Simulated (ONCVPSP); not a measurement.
# gold: ONCV pseudisation with LDA (Perdew-Wang 92), scalar-relativistic reference atom.

ONCVPSP 4.0.1 input, shortened (lines: element, Z, core and valence counts, functional; n l f; lmax; l rc ep ncon nbas qcut; lloc lpopt rc5 dvloc0; l nproj debl; icmod fcfact rcfact), LDA (Perdew-Wang 92), scalar-relativistic:

```
  Au 79.00   12    1  -001012      upf
    1    0    2.00
    2    0    2.00
    2    1    6.00
    3    0    2.00
    3    1    6.00
    3    2   10.00
    4    0    2.00
    4    1    6.00
    4    2   10.00
    4    3   14.00
    5    0    2.00
    5    1    6.00
    5    2    9.50
    2
    0    1.20    0.13    5    9    4.30
    1    1.45    0.36    3    6    5.10
    2    1.20    0.00    3    8    7.20
    2    5    1.20    0.00
    0    1    3.60
    1    2    2.00
    2    0    3.30
    3    3.25    1.20
```

All-electron outer shells of the reference configuration (LDA (PZ), scalar-relativistic, ld1.x):

```
shell  level (eV)  outermost node (bohr)  outermost maximum (bohr)
   5d      -21.45                   0.56                      1.21
```

**Question.** Is a potential produced?

**Answer.** No. ONCVPSP 4.0.1 stopped with "ERROR pspot: first pseudo wave function has node, program will stop": the optimised pseudo-wave of the first projector has a node, so the radial equation cannot be inverted for a potential. It happened in the s channel.

The ONCVPSP run behind this lasted 0.37 s of wall time on one thread (processor not recorded).
